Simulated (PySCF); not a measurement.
## Spinor energies of Rn (radon, neutral)

Start: [Rn]. Calculated with PySCF 2.14 in x2c-QZVPPall-2c (16s16p12d7f1g, 182 functions): generalised Hartree-Fock with the X2C-1e Hamiltonian and a Gaussian nucleus; one run each with spin-orbit coupling (SO) switched off, then screened by Boettger's factors.

```json
{"spinor shell": "1s1/2", "electrons": "2", "ε, spin-free (eV)": "-98984.5", "ε, screened SO (eV)": "-98932.6", "weight of nominal j (screened SO)": "1.000", "rms radius, screened SO (bohr)": "0.0169"}
{"spinor shell": "2s1/2", "electrons": "2", "ε, spin-free (eV)": "-18192.8", "ε, screened SO (eV)": "-18176.3", "weight of nominal j (screened SO)": "1.000", "rms radius, screened SO (bohr)": "0.0683"}
{"spinor shell": "2p1/2", "electrons": "2", "ε, spin-free (eV)": "-15456.8", "ε, screened SO (eV)": "-17463.0", "weight of nominal j (screened SO)": "1.000", "rms radius, screened SO (bohr)": "0.0575"}
{"spinor shell": "2p3/2", "electrons": "4", "ε, spin-free (eV)": "-15456.8", "ε, screened SO (eV)": "-14707.3", "weight of nominal j (screened SO)": "1.000", "rms radius, screened SO (bohr)": "0.0663"}
{"spinor shell": "3s1/2", "electrons": "2", "ε, spin-free (eV)": "-4540.2", "ε, screened SO (eV)": "-4534.8", "weight of nominal j (screened SO)": "1.000", "rms radius, screened SO (bohr)": "0.174"}
{"spinor shell": "3p1/2", "electrons": "2", "ε, spin-free (eV)": "-3755.6", "ε, screened SO (eV)": "-4212.4", "weight of nominal j (screened SO)": "1.000", "rms radius, screened SO (bohr)": "0.166"}
{"spinor shell": "3p3/2", "electrons": "4", "ε, spin-free (eV)": "-3755.6", "ε, screened SO (eV)": "-3580.8", "weight of nominal j (screened SO)": "1.000", "rms radius, screened SO (bohr)": "0.183"}
{"spinor shell": "3d3/2", "electrons": "4", "ε, spin-free (eV)": "-2986.0", "ε, screened SO (eV)": "-3063.2", "weight of nominal j (screened SO)": "1.000", "rms radius, screened SO (bohr)": "0.160"}
{"spinor shell": "3d5/2", "electrons": "6", "ε, spin-free (eV)": "-2986.0", "ε, screened SO (eV)": "-2930.9", "weight of nominal j (screened SO)": "1.000", "rms radius, screened SO (bohr)": "0.165"}
{"spinor shell": "4s1/2", "electrons": "2", "ε, spin-free (eV)": "-1124.9", "ε, screened SO (eV)": "-1123.0", "weight of nominal j (screened SO)": "1.000", "rms radius, screened SO (bohr)": "0.379"}
{"spinor shell": "4p1/2", "electrons": "2", "ε, spin-free (eV)": "-863.71", "ε, screened SO (eV)": "-979.77", "weight of nominal j (screened SO)": "1.000", "rms radius, screened SO (bohr)": "0.380"}
{"spinor shell": "4p3/2", "electrons": "4", "ε, spin-free (eV)": "-863.71", "ε, screened SO (eV)": "-818.74", "weight of nominal j (screened SO)": "1.000", "rms radius, screened SO (bohr)": "0.416"}
{"spinor shell": "4d3/2", "electrons": "4", "ε, spin-free (eV)": "-569.00", "ε, screened SO (eV)": "-586.69", "weight of nominal j (screened SO)": "1.000", "rms radius, screened SO (bohr)": "0.420"}
{"spinor shell": "4d5/2", "electrons": "6", "ε, spin-free (eV)": "-569.00", "ε, screened SO (eV)": "-555.88", "weight of nominal j (screened SO)": "1.000", "rms radius, screened SO (bohr)": "0.431"}
{"spinor shell": "4f5/2", "electrons": "6", "ε, spin-free (eV)": "-247.10", "ε, screened SO (eV)": "-250.39", "weight of nominal j (screened SO)": "1.000", "rms radius, screened SO (bohr)": "0.439"}
{"spinor shell": "4f7/2", "electrons": "8", "ε, spin-free (eV)": "-247.10", "ε, screened SO (eV)": "-243.07", "weight of nominal j (screened SO)": "1.000", "rms radius, screened SO (bohr)": "0.444"}
{"spinor shell": "5s1/2", "electrons": "2", "ε, spin-free (eV)": "-229.16", "ε, screened SO (eV)": "-228.62", "weight of nominal j (screened SO)": "1.000", "rms radius, screened SO (bohr)": "0.821"}
{"spinor shell": "5p1/2", "electrons": "2", "ε, spin-free (eV)": "-150.23", "ε, screened SO (eV)": "-174.40", "weight of nominal j (screened SO)": "1.000", "rms radius, screened SO (bohr)": "0.868"}
{"spinor shell": "5p3/2", "electrons": "4", "ε, spin-free (eV)": "-150.23", "ε, screened SO (eV)": "-140.70", "weight of nominal j (screened SO)": "1.000", "rms radius, screened SO (bohr)": "0.952"}
{"spinor shell": "5d3/2", "electrons": "4", "ε, spin-free (eV)": "-57.058", "ε, screened SO (eV)": "-59.711", "weight of nominal j (screened SO)": "1.000", "rms radius, screened SO (bohr)": "1.13"}
{"spinor shell": "5d5/2", "electrons": "6", "ε, spin-free (eV)": "-57.058", "ε, screened SO (eV)": "-54.860", "weight of nominal j (screened SO)": "1.000", "rms radius, screened SO (bohr)": "1.17"}
{"spinor shell": "6s1/2", "electrons": "2", "ε, spin-free (eV)": "-29.197", "ε, screened SO (eV)": "-29.135", "weight of nominal j (screened SO)": "1.000", "rms radius, screened SO (bohr)": "2.04"}
{"spinor shell": "6p1/2", "electrons": "2", "ε, spin-free (eV)": "-11.604", "ε, screened SO (eV)": "-14.715", "weight of nominal j (screened SO)": "1.000", "rms radius, screened SO (bohr)": "2.39"}
{"spinor shell": "6p3/2", "electrons": "4", "ε, spin-free (eV)": "-11.604", "ε, screened SO (eV)": "-10.441", "weight of nominal j (screened SO)": "1.000", "rms radius, screened SO (bohr)": "2.77"}
```

```csv
quantity,spin-free,screened SO
E (hartree),-23537.23402,-23590.10915
M_J,0,0
⟨J²⟩,0.000,0.000
⟨L²⟩,0.000,0.338
⟨S²⟩,0.000,0.338
```

Breit and QED terms are absent; they matter most for the inner s and p1/2 levels.

Densities and radii are taken from the X2C orbitals without a picture-change correction, which distorts them close to the nucleus.

Without spin-orbit coupling the j labels of p, d and f shells carry no meaning; the spin-free column gives the mean over the occupied spinors of each nl shell.

Of two timed runs behind this, the shorter took 12 s of wall time and the longer 16 s, on 4 threads of Arm Neoverse V1. The hosts were shared with other jobs, which can slow a run. Work shared with other runs, such as the integrals, isn't counted.
